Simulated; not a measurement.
Al(H)3(OMe2) (C₂H₉AlO), SMILES COC.[AlH3] (of its parts, which are bonded in the computed structure), neutral, multiplicity 1.

The structure is a stationary point at B3LYP-D3(BJ)/def2-SVP. The structure was generated by enumeration; whether it is a known compound was not checked.

Two levels are set side by side: PBE/def2-SVPD and CAM-B3LYP/def2-SVPD. Energy differences of separate SCF runs at the same geometry; the states with an electron removed or added have multiplicity 2 and 2. Differences are taken from unrounded values.

```json
[
 {"quantity": "vertical ionisation energy (eV)", "CAM-B3LYP": "9.83", "PBE": "9.27", "PBE minus CAM-B3LYP": "-0.56"},
 {"quantity": "vertical singlet–triplet gap (eV)", "CAM-B3LYP": "6.36", "PBE": "5.53", "PBE minus CAM-B3LYP": "-0.83"}
]
```
